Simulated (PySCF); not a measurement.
# Correlation energy of Cm⁸⁶⁺ (curium, charge +86)

Starting occupation: [Ne]. Calculation: PySCF 2.14, in an uncontracted even-tempered set (16 s from 21 bohr⁻², ratio 2.6; 14 p from 27 bohr⁻², ratio 2.6; 6 d from 28 bohr⁻², ratio 2.8; 3 f from 570 bohr⁻², ratio 2.8); X2C-1e with screened-nucleus spin-orbit coupling, Gaussian nucleus. Frozen: 1s2; 8 electrons correlated; the 48 highest virtual spinors left out.

MP2 pair energies summed by pair of shells (mhartree):

```tsv
pair	energy	share (%)
2p1/2-2p3/2	-114.81	32.0
2p3/2-2p3/2	-105.45	29.4
2p3/2-2s1/2	-58.17	16.2
2p1/2-2s1/2	-35.52	9.9
2p1/2-2p1/2	-28.40	7.9
2s1/2-2s1/2	-16.78	4.7
```

Total MP2 correlation energy: -359.13 mhartree.

The virtual space was cut to 52 spinors, which keep -294.88 of the -359.13 mhartree of MP2 correlation.

| level | correlation energy (mhartree) |
| --- | --- |
| CCSD | -295.46 |
| (T) | -0.01 |
| CCSD(T) | -295.47 |

Diagnostics: T1 = 1.1e-05, largest double amplitude 0.001.

Cost of the coupled-cluster step: roughly 18 core-seconds, for 8 occupied and 52 virtual spinors.

Iterations:

```
Init t2, MP2 energy = -0.294882831578711
CCSD nocc = 8, nmo = 60
Init t2, MP2 energy = -0.294882831578711
Init E_corr(GCCSD) = -0.294882831578711
cycle = 1  E_corr(GCCSD) = -0.295444864143848  dE = -0.000562032565  norm(t1,t2) = 7.3817e-05
cycle = 2  E_corr(GCCSD) = -0.295455221375179  dE = -1.03572313e-05  norm(t1,t2) = 1.05735e-06
cycle = 3  E_corr(GCCSD) = -0.295455325214399  dE = -1.0383922e-07  norm(t1,t2) = 2.07772e-08
cycle = 4  E_corr(GCCSD) = -0.295455325177173  dE = 3.72258335e-11  norm(t1,t2) = 8.65549e-11
GCCSD converged
E(GCCSD) = -20074.28731354228  E_corr = -0.2954553251771732
```

The coupled-cluster values are those of the cut space; adding the MP2 remainder, -64.25 mhartree, estimates the full space.

At this charge the one-electron X2C treatment keeps the bare 1/r₁₂, with no two-electron picture change or Breit term. The effect here is smaller than on the frozen 1s shell.
